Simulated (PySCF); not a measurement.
Zn(Cl)(SiH3) (ClH3SiZn), SMILES [Cl][Zn][SiH3]. Heavy atoms are numbered as in [Zn:1]([Cl:2])[SiH3:3]. Hydrogens are named by the atom that carries them.

Geometry optimised at PBE0-D3(BJ)/def2-SVP.

Level of theory: M06-2X/def2-TZVPD run with PySCF.

Mulliken values depend strongly on the basis, most of all with diffuse functions as here. Atomic charges (e), one atom of each kind:

```tsv
atom	IAO	Mulliken	meta-Löwdin
Zn1	1.17	0.51	___
Cl2	-0.76	-0.39	___
Si3 (SiH3)	-0.12	0.07	___
H on Si3	-0.10	-0.07	___
```

Q: Some entries are withheld; supply them. (Estimate from the structure and the level; the computed values follow.)

A: 
- Zn1, meta-Löwdin: 1.08
- Cl2, meta-Löwdin: -0.72
- Si3 (SiH3), meta-Löwdin: -0.16
- H on Si3, meta-Löwdin: -0.07
